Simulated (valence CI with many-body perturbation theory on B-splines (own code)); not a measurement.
**Mt58+: E2, M1 decay**

Level of theory: valence CI with perturbative core correlation (CI+MBPT): five valence electrons over a frozen Dirac-Fock core [Kr] 4d10, radial functions for each j: 7 s, 7 p, 7 d, 7 f, 4 g, 2 h, with the one-electron correlation potential Σ1 (screened to all orders), the two-electron term Σ2, the three-electron term Σ3, Breit, model QED; selected single and double excitations, second order for the rest, scaled by the run's own slope (own B-spline code, finite nucleus).

No measured spectrum was set against this ion. As an estimate, large intervals hold to a few tenths of a per cent, small ones and those within an open d or f shell to about a per cent. Among the levels kept, up to 450 cm⁻¹ of a level comes from second order outside the variational space, and about a tenth of that is noise between levels of different J, which matters for small intervals. Only levels of the ground parity were solved; by the run's estimate the other parity begins above the list, which can be wrong where configurations are misplaced. The start configuration was taken from a lighter ion of the sequence.

Lines 1 to 50 of 120 in falling wavelength, among levels below 89.591 eV, chosen from the decays that carry over 1 % of a level's rate. Wavelengths and rates use the calculated energies. Electric multipoles are in the length gauge, E1 and E2 with the static RPA response of the core. S is in atomic units (e²a₀⁴ for E2 and M2, e²a₀⁶ for E3), for M1 in squared Bohr magnetons. Weak lines are less certain than strong ones. Lines between different terms over intervals too small for the method are left out, as are lines whose strength nearly cancels.

Levels are named by their leading jj configuration (3d3/2^4 stands for four electrons in 3d with j = 3/2), which in mixed levels can hold well under half, so a name can repeat and another be missing. Letters in brackets count levels of one name in rising energy.

| λ vac (nm) | Upper | Lower | Type | A (s⁻¹) | S (a.u.) |
| --- | --- | --- | --- | --- | --- |
| 1552 | (4f5/2^4 4f7/2) J=13/2 | (4f5/2^4 4f7/2) J=11/2 [a] | M1 | 2.97e+00 | 5.77e+00 |
| 1120 | (4f5/2^3 4f7/2^2) J=17/2 [b] | (4f5/2^3 4f7/2^2) J=15/2 [b] | M1 | 5.76e+00 | 5.40e+00 |
| 773.8 | (4f5/2^4 4f7/2) J=11/2 [a] | (4f5/2^4 4f7/2) J=9/2 [a] | M1 | 2.92e+01 | 6.02e+00 |
| 489.9 | (4f5/2^4 4f7/2) J=1/2 | (4f5/2^4 4f7/2) J=3/2 [a] | M1 | 3.47e+02 | 3.03e+00 |
| 391.9 | (4f5/2^4 4f7/2) J=9/2 [b] | (4f5/2^4 4f7/2) J=7/2 [b] | M1 | 2.41e+02 | 5.39e+00 |
| 315.2 | (4f5/2^4 4f7/2) J=13/2 | (4f5/2^4 4f7/2) J=15/2 | M1 | 2.55e+02 | 4.15e+00 |
| 314.0 | (4f5/2^4 4f7/2) J=11/2 [b] | (4f5/2^4 4f7/2) J=9/2 [b] | M1 | 2.82e+02 | 3.89e+00 |
| 294.8 | (4f5/2^3 4f7/2^2) J=21/2 | (4f5/2^3 4f7/2^2) J=17/2 [a] | E2 | 2.76e-07 | 1.21e-06 |
| 288.4 | (4f5/2^3 4f7/2^2) J=19/2 | (4f5/2^3 4f7/2^2) J=17/2 [a] | M1 | 5.13e+02 | 9.12e+00 |
| 239.7 | (4f5/2^3 4f7/2^2) J=17/2 [b] | (4f5/2^3 4f7/2^2) J=17/2 [a] | M1 | 1.81e+01 | 1.67e-01 |
| 231.1 | (4f5/2^4 4f7/2) J=5/2 [b] | (4f5/2^4 4f7/2) J=7/2 [b] | M1 | 6.70e+02 | 1.84e+00 |
| 190.8 | (4f5/2^4 4f7/2) J=9/2 [b] | (4f5/2^4 4f7/2) J=11/2 [a] | M1 | 5.09e+02 | 1.31e+00 |
| 170.1 | (4f5/2^3 4f7/2^2) J=17/2 [b] | (4f5/2^3 4f7/2^2) J=15/2 [a] | M1 | 1.37e+01 | 4.50e-02 |
| 168.5 | (4f5/2^4 4f7/2) J=9/2 [a] | (4f5/2^4 4f7/2) J=7/2 [a] | M1 | 3.77e+03 | 6.69e+00 |
| 162.2 | (4f5/2^3 4f7/2^2) J=13/2 [c] | (4f5/2^3 4f7/2^2) J=11/2 [a] | M1 | 2.05e+03 | 4.53e+00 |
| 153.0 | (4f5/2^4 4f7/2) J=9/2 [b] | (4f5/2^4 4f7/2) J=9/2 [a] | M1 | 6.49e+02 | 8.62e-01 |
| 128.5 | (4f5/2^4 4f7/2) J=11/2 [b] | (4f5/2^4 4f7/2) J=13/2 | M1 | 1.68e+03 | 1.58e+00 |
| 125.1 | (4f5/2^3 4f7/2^2) J=5/2 [c] | (4f5/2^3 4f7/2^2) J=3/2 [a] | M1 | 4.73e+03 | 2.06e+00 |
| 118.7 | (4f5/2^4 4f7/2) J=11/2 [b] | (4f5/2^4 4f7/2) J=11/2 [a] | M1 | 7.79e+02 | 5.79e-01 |
| 116.9 | (4f5/2^4 4f7/2) J=7/2 [b] | (4f5/2^4 4f7/2) J=5/2 [a] | M1 | 8.61e+03 | 4.08e+00 |
| 102.9 | (4f5/2^4 4f7/2) J=11/2 [b] | (4f5/2^4 4f7/2) J=9/2 [a] | M1 | 3.38e+02 | 1.64e-01 |
| 100.9 | (4f5/2^4 4f7/2) J=7/2 [b] | (4f5/2^4 4f7/2) J=7/2 [a] | M1 | 4.92e+03 | 1.50e+00 |
| 83.13 | (4f5/2^4 4f7/2) J=5/2 [b] | (4f5/2^4 4f7/2) J=3/2 [a] | M1 | 4.95e+03 | 6.32e-01 |
| 82.09 | (4f5/2^4 4f7/2) J=3/2 [b] | (4f5/2^4 4f7/2) J=1/2 | M1 | 4.69e+02 | 3.84e-02 |
| 80.21 | (4f5/2^4 4f7/2) J=9/2 [b] | (4f5/2^4 4f7/2) J=7/2 [a] | M1 | 3.48e+03 | 6.65e-01 |
| 77.72 | (4f5/2^4 4f7/2) J=7/2 [c] | (4f5/2^4 4f7/2) J=5/2 [b] | M1 | 4.27e+03 | 5.95e-01 |
| 77.64 | (4f5/2^4 4f7/2) J=5/2 [b] | (4f5/2^4 4f7/2) J=5/2 [a] | M1 | 4.53e+03 | 4.71e-01 |
| 70.31 | (4f5/2^4 4f7/2) J=3/2 [b] | (4f5/2^4 4f7/2) J=3/2 [a] | M1 | 8.97e+02 | 4.62e-02 |
| 70.21 | (4f5/2^4 4f7/2) J=5/2 [b] | (4f5/2^4 4f7/2) J=7/2 [a] | M1 | 3.55e+03 | 2.73e-01 |
| 68.29 | (4f5/2^4 4f7/2) J=7/2 [c] | (4f5/2^4 4f7/2) J=9/2 [b] | M1 | 2.17e+03 | 2.05e-01 |
| 66.34 | (4f5/2^4 4f7/2) J=3/2 [b] | (4f5/2^4 4f7/2) J=5/2 [a] | M1 | 8.52e+02 | 3.69e-02 |
| 59.02 | (4f5/2^3 4f7/2^2) J=13/2 [a] | (4f5/2^4 4f7/2) J=11/2 [b] | M1 | 7.92e+03 | 8.45e-01 |
| 58.16 | (4f5/2^4 4f7/2) J=7/2 [c] | (4f5/2^4 4f7/2) J=7/2 [b] | M1 | 1.06e+03 | 6.19e-02 |
| 53.02 | (4f5/2^3 4f7/2^2) J=7/2 [a] | (4f5/2^4 4f7/2) J=9/2 [b] | M1 | 1.21e+04 | 5.35e-01 |
| 51.62 | (4f5/2^3 4f7/2^2) J=11/2 [a] | (4f5/2^4 4f7/2) J=9/2 [b] | M1 | 2.02e+04 | 1.24e+00 |
| 50.51 | (4f5/2^3 4f7/2^2) J=9/2 [b] | (4f5/2^4 4f7/2) J=11/2 [b] | M1 | 2.03e+04 | 9.72e-01 |
| 50.23 | (4f5/2^3 4f7/2^2) J=5/2 [b] | (4f5/2^4 4f7/2) J=5/2 [b] | M1 | 3.28e+04 | 9.24e-01 |
| 49.93 | (4f5/2^3 4f7/2^2) J=3/2 [b] | (4f5/2^4 4f7/2) J=3/2 [b] | M1 | 4.81e+04 | 8.88e-01 |
| 47.22 | (4f5/2^4 4f7/2) J=7/2 [c] | (4f5/2^4 4f7/2) J=9/2 [a] | M1 | 4.36e+03 | 1.36e-01 |
| 46.70 | (4f5/2^3 4f7/2^2) J=7/2 [a] | (4f5/2^4 4f7/2) J=7/2 [b] | M1 | 7.49e+04 | 2.26e+00 |
| 45.00 | (4f5/2^3 4f7/2^2) J=3/2 [b] | (4f5/2^4 4f7/2) J=5/2 [b] | M1 | 6.22e+04 | 8.41e-01 |
| 44.15 | (4f5/2^3 4f7/2^2) J=7/2 [b] | (4f5/2^4 4f7/2) J=9/2 [b] | M1 | 8.68e+03 | 2.21e-01 |
| 43.51 | (4f5/2^3 4f7/2^2) J=9/2 [b] | (4f5/2^4 4f7/2) J=9/2 [b] | M1 | 1.54e+05 | 4.71e+00 |
| 43.29 | (4f5/2^3 4f7/2^2) J=9/2 [a] | (4f5/2^4 4f7/2) J=9/2 [a] | M1 | 8.51e+04 | 2.56e+00 |
| 42.95 | (4f5/2^3 4f7/2^2) J=15/2 [a] | (4f5/2^4 4f7/2) J=13/2 | M1 | 6.25e+04 | 2.94e+00 |
| 42.85 | (4f5/2^3 4f7/2^2) J=9/2 [d] | (4f5/2^4 4f7/2) J=11/2 [b] | M1 | 3.36e+04 | 9.80e-01 |
| 42.75 | (4f5/2^3 4f7/2^2) J=11/2 [c] | (4f5/2^4 4f7/2) J=11/2 [b] | M1 | 2.85e+05 | 9.90e+00 |
| 41.72 | (4f5/2^3 4f7/2^2) J=11/2 [a] | (4f5/2^4 4f7/2) J=13/2 | M1 | 7.19e+03 | 2.32e-01 |
| 41.26 | (4f5/2^3 4f7/2^2) J=5/2 [b] | (4f5/2^4 4f7/2) J=7/2 [b] | M1 | 8.06e+04 | 1.26e+00 |
| 41.24 | (4f5/2^3 4f7/2^2) J=9/2 [c] | (4f5/2^4 4f7/2) J=9/2 [b] | M1 | 1.03e+04 | 2.68e-01 |

Timing: the run behind this needed 6.8 min (wall time) on one thread of Intel Xeon at 2.3 GHz. The host was shared, so the time is rough.
